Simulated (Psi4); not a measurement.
C2H4N (SMILES C1C[N-]1), charge -1, singlet, at a GFN2-xTB geometry (a gas-phase anion, which may not be bound at this level); MP3/def2-SVP in Psi4.

Input for Psi4:
```
memory 2 GB

molecule {
-1 1
C     0.00053708   -0.29763305    0.73739135
N     0.02207973    0.89812000   -0.00210434
C    -0.01524667   -0.30069722   -0.73598944
H    -0.91663414   -0.64909318    1.27941084
H    -0.94380325   -0.65436763   -1.25676992
H     0.91065294   -0.69406156    1.25992935
H     0.88348383   -0.69933602   -1.27625141
}

set {
  basis def2-svp
  freeze_core true
}

energy('mp3')
print_variables()
```

Question: Write the output that Psi4 gives for this input, abridged.

Answer: 
```
    Information: MP3 default algorithm changed to DF in August 2020. Use `set mp_type conv` for previous behavior.
    For method 'MP3', SCF Algorithm Type (re)set to DISK_DF.

   => Loading Basis Set <=

    Name: DEF2-SVP
    Role: ORBITAL
    Keyword: BASIS

         ---------------------------------------------------------
                                   SCF
               by Justin Turney, Rob Parrish, Andy Simmonett
                          and Daniel G. A. Smith
                              RHF Reference
         ---------------------------------------------------------

  ==> Geometry <==

    Molecular point group: c2v
    Full point group: C2v

    Geometry (in Angstrom), charge = -1, multiplicity = 1:

       Center              X                  Y                   Z               Mass
    ------------   -----------------  -----------------  -----------------  -----------------
         C           -0.000000000000     0.736734258102    -0.362997820219    12.000000000000
         N            0.000000000000    -0.000000000000     0.834652360524    14.003074004430
         C            0.000000000000    -0.736734258102    -0.362997820219    12.000000000000
         H            0.913972066974     1.268165883058    -0.738161633212     1.007825032230
         H            0.913972066974    -1.268165883058    -0.738161633212     1.007825032230
         H           -0.913972066974     1.268165883058    -0.738161633212     1.007825032230
         H           -0.913972066974    -1.268165883058    -0.738161633212     1.007825032230

  Running in c2v symmetry.

  Rotational constants: A =      0.91213  B =      0.73687  C =      0.48687 [cm^-1]
  Rotational constants: A =  27344.84112  B =  22090.65708  C =  14596.14510 [MHz]
  Nuclear repulsion =   69.561346142397568

  Charge       = -1
  Multiplicity = 1
  Electrons    = 24
  Nalpha       = 12
  Nbeta        = 12

  ==> Algorithm <==

  SCF Algorithm Type is DISK_DF.
  DIIS enabled.
  MOM disabled.
  Fractional occupation disabled.
  Guess Type is SAD.
  Energy threshold   = 1.00e-08
  Density threshold  = 1.00e-08
  Integral threshold = 1.00e-12

  ==> Primary Basis <==

  Basis Set: DEF2-SVP
    Blend: DEF2-SVP
    Number of shells: 30
    Number of basis functions: 62
    Number of Cartesian functions: 65
    Spherical Harmonics?: true
    Max angular momentum: 2

   => Loading Basis Set <=

    Name: (DEF2-SVP AUX)
    Role: JKFIT
    Keyword: DF_BASIS_SCF

  ==> Integral Setup <==

[...]
  @DF-RHF Final Energy:  -132.27564807713748
    Total Energy =                       -132.2756480771374754
  DIE_IF_NOT_CONVERGED          => (empty)
[...]
  ZORA_RADIAL_POINTS            => (empty)
  ZORA_SPHERICAL_POINTS         => (empty)

	For this residual convergence, default PCG convergence is:     1.00e-07
	For this energy convergence, default residual convergence is:     3.16e-07

 ==============================================================================
 ==============================================================================
 ==============================================================================

                     DF-MP3
              Program Written by Ugur Bozkaya
              Latest Revision September 9, 2017

 ==============================================================================
 ==============================================================================
 ==============================================================================

	MO spaces...

	 FC   OCC   VIR   FV
	----------------------
	  3    9    50    0

	Number of basis functions in the DF-CC basis: 200

	Total memory requirement for DF+CC int:     10.80 MB

	Computing DF-MP2 energy ...
	=======================================================================
	Nuclear Repulsion Energy (a.u.)    :    69.56134614239757
	DF-HF Energy (a.u.)                :  -132.27564807713748
	REF Energy (a.u.)                  :  -132.27564807713748
	DF-MP2 Correlation Energy (a.u.)   :    -0.45455775152772
	DF-MP2 Total Energy (a.u.)         :  -132.73020582866519
	=======================================================================

	=======================================================================
	================ MP3 FINAL RESULTS ====================================
	=======================================================================
	Nuclear Repulsion Energy (a.u.)    :    69.56134614239757
	SCF Energy (a.u.)                  :  -132.27564807713748
	REF Energy (a.u.)                  :  -132.27564807713748
	3rd Order Energy (a.u.)            :    -0.02108251643926
	DF-MP2.5 Correlation Energy (a.u.) :    -0.46509900974735
	DF-MP2.5 Total Energy (a.u.)       :  -132.74074708688482
	DF-MP3 Correlation Energy (a.u.)   :    -0.47564026796697
	DF-MP3 Total Energy (a.u.)         :  -132.75128834510446
	=======================================================================

  Variable Map:
  ----------------------------------------------------------------------------
[...]
  Array Variable Map:
  ----------------------------------------------------------------------------
[...]
[...]
```
